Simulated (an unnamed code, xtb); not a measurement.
One start, two levels: Ge2H8Si (intended: SMILES [GeH3][SiH2][GeH3]), torsions set: H4-Ge1-Si2-Ge3 = 0 deg, Ge1-Si2-Ge3-H9 = -60 deg.

```xyz
11

Ge    -1.7000     0.8805     0.1151
Si    -0.0763    -0.6435     0.7382
Ge     1.7566    -0.4107    -0.6524
H     -1.1931     1.7114    -1.0913
H     -2.9908     0.1196    -0.2814
H     -2.0014     1.8233     1.3078
H     -0.6120    -2.0076     0.6200
H      0.3274    -0.3896     2.1291
H      1.3245    -0.6761    -2.1171
H      2.8445    -1.4351    -0.2407
H      2.3205     1.0276    -0.5276
```
Charge 0, spin multiplicity 1.

With GFN2-xTB as run in xtb the first stationary point (probably a shallow saddle point (28i cm⁻¹; another run reaches a lower structure with the same bonds); Cs, probably held by the symmetry of the start) lies 6.86 kcal/mol below the start; after following the imaginary mode down by a further 0.02 kcal/mol, the intended bonds are there; point group C1.

Question: What does PBE-D3(BJ)/def2-TZVP, restricted in the unnamed code give from the same start?

Answer: The same connectivity: the first stationary point (first-order saddle, 80i cm⁻¹; Cs, probably held by the symmetry of the start) lies 2.41 kcal/mol below the start; after following the imaginary mode down by a further 0.69 kcal/mol, the intended bonds are there; point group C2v.
Distances (Å): Ge1–Si2 2.388, Ge1–H4 1.548, Ge1–H5 1.548, Ge1–H6 1.548, Si2–Ge3 2.388, Si2–H7 1.498, Si2–H8 1.498, Ge3–H9 1.548, Ge3–H10 1.548, Ge3–H11 1.548; angles (°): Si2–Ge1–H4 110.2, Si2–Ge1–H5 110.2, Si2–Ge1–H6 111.5, H4–Ge1–H5 108.1, H4–Ge1–H6 108.3, H5–Ge1–H6 108.3, Ge1–Si2–Ge3 110.7, Ge1–Si2–H7 109.5, Ge1–Si2–H8 109.5, Ge3–Si2–H7 109.5, Ge3–Si2–H8 109.5, H7–Si2–H8 108.1, Si2–Ge3–H9 110.2, Si2–Ge3–H10 111.5 (the first ones only).  Bonds are judged by distance (1.2 times the sum of covalent radii, 1.32 for bridging hydrogen, 1.5 where pieces are held stiffly; atoms across a flat four-ring of two O, N, S or halogen bridges, and doubly bridged s-block atoms, are not joined).
